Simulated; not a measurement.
W(CNMe)(CO)5 (C7H3NO5W). Total charge 0; triplet. Geometry r2SCAN-D4/def2-SVP; atoms count from 1.

```xyz
17

W    -1.153   -0.232    0.390
C     0.803    0.469   -0.139
N     1.884    0.800   -0.455
C     3.176    1.219   -0.823
H     3.279    1.210   -1.919
H     3.930    0.547   -0.385
H     3.353    2.241   -0.456
C    -2.687   -1.607    0.449
O    -3.470   -2.460    0.413
C    -0.387   -2.073   -0.728
O    -0.595   -3.153   -1.105
C    -1.545    1.560    1.325
O    -1.988    2.464    1.905
C    -1.900    0.516   -1.378
O    -2.314    0.933   -2.370
C    -0.405   -1.002    2.148
O     0.018   -1.433    3.130
```

In the def2 sets W takes a core potential; there is no spin–orbit coupling. At PBE0-D4/def2-TZVP a singlet of charge 0 lies 2.94 eV below the triplet, each at its own geometry.

Question: Estimate the Mulliken populations from the PBE0/def2-TZVP orbitals of the program.

Answer: 
```json
{"atom": "W1", "charge (e)": "0.44", "spin (α − β)": "0.93", "d electrons": "4.54"}
{"atom": "C2", "charge (e)": "-0.19", "spin (α − β)": "-0.03", "d electrons": "–"}
{"atom": "N3", "charge (e)": "0.04", "spin (α − β)": "0.05", "d electrons": "–"}
{"atom": "C4", "charge (e)": "-0.28", "spin (α − β)": "0.00", "d electrons": "–"}
{"atom": "H5", "charge (e)": "0.17", "spin (α − β)": "0.00", "d electrons": "–"}
{"atom": "H6", "charge (e)": "0.17", "spin (α − β)": "0.00", "d electrons": "–"}
{"atom": "H7", "charge (e)": "0.17", "spin (α − β)": "0.01", "d electrons": "–"}
{"atom": "C8", "charge (e)": "-0.02", "spin (α − β)": "0.13", "d electrons": "–"}
{"atom": "O9", "charge (e)": "-0.10", "spin (α − β)": "0.14", "d electrons": "–"}
{"atom": "C10", "charge (e)": "-0.01", "spin (α − β)": "0.28", "d electrons": "–"}
{"atom": "O11", "charge (e)": "-0.10", "spin (α − β)": "0.14", "d electrons": "–"}
{"atom": "C12", "charge (e)": "-0.14", "spin (α − β)": "0.19", "d electrons": "–"}
{"atom": "O13", "charge (e)": "-0.11", "spin (α − β)": "0.16", "d electrons": "–"}
{"atom": "C14", "charge (e)": "0.08", "spin (α − β)": "0.00", "d electrons": "–"}
{"atom": "O15", "charge (e)": "-0.10", "spin (α − β)": "0.01", "d electrons": "–"}
{"atom": "C16", "charge (e)": "0.08", "spin (α − β)": "0.00", "d electrons": "–"}
{"atom": "O17", "charge (e)": "-0.10", "spin (α − β)": "0.01", "d electrons": "–"}
```
Mulliken values and Mayer orders depend strongly on the basis.

Question: Where does the spin sit?

Answer: Summed by element: W 0.93, C 0.56, N 0.05, H 0.01, O 0.45, of 2 unpaired in all. Largest on single atoms: W1 0.93, C10 0.28, C12 0.19.

Question: And the Mayer bond orders between bonded heavy atoms (over 0.3)?

Answer: W1–C2 0.60 (2.14 Å); W1–C8 0.98 (2.06 Å); W1–C10 0.63 (2.29 Å); W1–C12 0.98 (2.06 Å); W1–C14 0.98 (2.06 Å); W1–C16 0.98 (2.06 Å); C2–N3 2.46 (1.17 Å); N3–C4 0.93 (1.41 Å); C8–O9 2.25 (1.16 Å); C10–O11 2.24 (1.16 Å); C12–O13 2.21 (1.16 Å); C14–O15 2.27 (1.15 Å); C16–O17 2.27 (1.15 Å).
